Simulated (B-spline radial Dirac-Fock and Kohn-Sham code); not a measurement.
# Electron momentum distribution of Fr⁷⁺: Compton profiles

System: the Fr⁷⁺ ion, [Xe] 4f14 5d10 6s2.

The run's input, task.json:

```json
{"items": [{
  "Z": 87,
  "q": 7,
  "cfg": [[1, 0, 2], [2, 0, 2], [2, 1, 6], [3, 0, 2], [3, 1, 6], [3, 2, 10], [4, 0, 2], [4, 1, 6], [4, 2, 10], [4, 3, 14], [5, 0, 2], [5, 1, 6], [5, 2, 10], [6, 0, 2]],
  "A": 223,
  "rrms": 5.6951,
  "do": ["scatter"],
  "s": [0.0, 0.05, 0.06, 0.07, 0.09, 0.12, 0.14, 0.18, 0.23, 0.29, 0.36, 0.45, 0.56, 0.71, 0.89, 1.11, 1.4, 1.75, 2.2, 2.76, 3.46, 4.34, 5.44],
  "pz": [0, 0.1, 0.2, 0.3, 0.4, 0.5, 0.6, 0.8, 1.0, 1.2, 1.4, 1.6, 1.8, 2.0, 2.5, 3.0, 4.0, 5.0, 7.0, 10.0, 15.0, 20.0, 30.0, 40.0, 60.0, 100.0],
  "hv_scatter": [2000, 5000, 10000, 30000, 50000, 200000, 500000, 1000000]
}]}
```

Command: `python xray_run.py task.json out`

The computed values come from a radial B-spline solver: the impulse approximation on Dirac-Fock orbitals of the configuration average with a finite nucleus. pz is in atomic units of momentum; subshell profiles are per electron, for a selection of subshells; open shells are spread over both j values by their weights.

```
 pz   J total   J 4d5/2   J 4f5/2   J 6s1/2
  0     7.509    0.0665    0.0529     0.580
0.1     7.487    0.0665    0.0529     0.570
0.2     7.421    0.0665    0.0529     0.540
0.3     7.319    0.0665    0.0529     0.495
0.4     7.188    0.0665    0.0529     0.439
0.5     7.039    0.0665    0.0529     0.376
0.6     6.881    0.0665    0.0529     0.312
0.8     6.574    0.0665    0.0529     0.197
  1     6.304    0.0665    0.0529     0.118
1.2     6.073    0.0664    0.0529    0.0760
1.4     5.855    0.0664    0.0529    0.0605
1.6     5.625    0.0664    0.0529    0.0577
1.8     5.367    0.0663    0.0529    0.0574
  2     5.082    0.0662    0.0529    0.0545
2.5     4.325    0.0657    0.0528    0.0353
  3     3.660    0.0646    0.0525    0.0167
  4     2.839    0.0599    0.0511   0.00630
  5     2.403    0.0516    0.0479   0.00582
  7     1.722    0.0297    0.0368   0.00176
 10    0.9989   0.00819    0.0193  0.000684
 15    0.4920   0.00246   0.00496  0.000216
 20    0.2796   0.00219   0.00120  6.43e-05
 30    0.1109  0.000686  8.54e-05  3.77e-05
 40   0.05266  0.000159  8.81e-06  7.85e-06
 60   0.01712  1.07e-05    < 1e-6  1.94e-06
100  0.003884    < 1e-6    < 1e-6    < 1e-6
```

J(0) = 7.509. The 6s1/2 subshell gives the largest part, 15 %.

Mean momentum ⟨p⟩ by subshell (a.u.): 1s1/2 100, 2s1/2 35.7, 2p1/2 46.6, 2p3/2 38.7, 3s1/2 17.9, 3p1/2 21.3, 3p3/2 18.9, 3d3/2 22.7, 3d5/2 22.0, 4s1/2 9.44, 4p1/2 10.6, 4p3/2 9.64, 4d3/2 10.8, 4d5/2 10.5, 4f5/2 11.3, 4f7/2 11.1, 5s1/2 4.47, 5p1/2 4.77, 5p3/2 4.33, 5d3/2 4.34, 5d5/2 4.19, 6s1/2 2.08.
